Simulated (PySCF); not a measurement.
**How methods differ on the ionisation energy of Mt⁸⁵⁺**

Mt⁸⁵⁺ [Ar] 3d6 (5D) → Mt⁸⁶⁺ [Ar] 3d5 (6S), as a difference of total energies. All numbers are calculated (PySCF 2.14, the spin-free X2C one-electron Hamiltonian (Gaussian nucleus), in an uncontracted even-tempered set (16 s from 33 bohr⁻², ratio 2.5; 13 p from 43 bohr⁻², ratio 2.5; 7 d from 43 bohr⁻², ratio 2.5; 4 f from 160 bohr⁻², ratio 2.7; 3 g from 240 bohr⁻², ratio 2.7)). Correlated levels: outer shells: [Ne] frozen; virtual orbitals above 40 to 60 times the deepest correlated orbital energy dropped. The calculations carry no spin-orbit coupling.

```csv
method,ionisation energy (eV)
UHF,12475.6
LDA,12475.7
PBE,12479.1
PBE0,12478.8
r2SCAN,12479.7
TPSSh,12478.6
MN15,12467.2
MP2 (outer shells),12476.9
SCS-MP2 (outer shells),12477.2
```

Spin-orbit coupling is strong in these open shells (close to jj coupling). The scalar numbers leave it out and a first-order estimate fails, so it can dominate the gap to the real levels.

Breit and QED terms and the two-electron picture change are absent.

For comparison: 12320 ± 220 eV (theoretical estimate listed by NIST; NIST Atomic Spectra Database, ionization energies).
